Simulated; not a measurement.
Values are calculated unless marked as measured or tabulated.
Np+, configuration [Rn] 5f4 6d1 7s1 (the NIST ground configuration).

Code: a radial shooting solver on a logarithmic mesh with Libxc functionals. Model: Dirac Kohn-Sham, BLYP, spin-unpolarised, spherical densities, finite nucleus; open shells are shared between the two j in proportion to 2j + 1; Fermi nuclear charge, rms radius 5.7436 fm.

Energy parts (hartree):
part                       energy
total                 -28861.0632
kinetic                35499.8749
electron-nucleus      -74597.0671
Hartree                10725.3551
exchange-correlation    -489.2260

Orbitals (lengths in bohr, moments of r in powers of bohr; r(90%) holds 90 % of the orbital's charge):
orbital     occ.  eigenvalue (hartree)      <r>  r(90%)
1s1/2          2             -4364.013  0.01344  0.0249
2s1/2          2             -818.6715  0.05562  0.0881
2p1/2          2             -790.6287  0.04494  0.0762
2p3/2          4             -642.1769  0.05530  0.0899
3s1/2          2             -207.5853   0.1448   0.214
3p1/2          2             -194.6239   0.1359   0.206
3p3/2          4             -160.3246   0.1545   0.232
3d3/2          4             -139.5351   0.1332   0.207
3d5/2          6             -132.6147   0.1387   0.214
4s1/2          2             -53.41449   0.3146   0.451
4p1/2          2             -47.51596   0.3126   0.453
4p3/2          4             -38.52425   0.3494   0.505
4d3/2          4             -29.06269   0.3456   0.512
4d5/2          6             -27.41393   0.3566   0.527
4f5/2          6             -14.97228   0.3448   0.534
4f7/2          8             -14.53859   0.3502   0.542
5s1/2          2             -12.12107   0.6537   0.923
5p1/2          2              -9.80469   0.6788   0.966
5p3/2          4              -7.64505   0.7580    1.08
5d3/2          4              -4.23591   0.8465    1.23
5d5/2          6              -3.91449   0.8745    1.27
6s1/2          2              -2.04212    1.440    2.05
6p1/2          2              -1.36743    1.609    2.32
6p3/2          4              -1.01419    1.851    2.68
5f5/2    1.71429              -0.39041    1.383    2.25
5f7/2    2.28571              -0.35482    1.428    2.34
7s1/2          1              -0.34626    3.712    5.35
6d3/2        0.4              -0.30033    2.855    4.39
6d5/2        0.6              -0.27803    3.005    4.62
7p1/2          0              -0.22467    4.555    6.61
7p3/2          0              -0.18882    5.167    7.46

The highest occupied level is 6d5/2 at -7.566 eV. The density falls to 0.001 e/bohr^3 at r = 4.76 bohr. Summed over all electrons, <r^2> = 79.24 bohr^2, which gives a Langevin (diamagnetic) susceptibility term of -62.8 x 10^-6 cm^3/mol. The electron density at the nucleus is 6.757e+06 e/bohr^3. For comparison, the ionisation energy in NIST's Atomic Spectra Database is 11.5 eV (semi-empirical). In exact Kohn-Sham theory the highest level is minus the ionisation energy, but local and semilocal functionals leave it too shallow, through self-interaction and a potential that decays too fast; potentials with the right tail come closer.

Run on one thread of a shared host, so times are rough (Arm Neoverse N1): 0.31 s of CPU time, 0.31 s wall, 15 iterations on 2398 mesh points.

Beside tabulated values, note that spin-unpolarised runs miss the spin-polarisation part of the exchange energy of open shells.
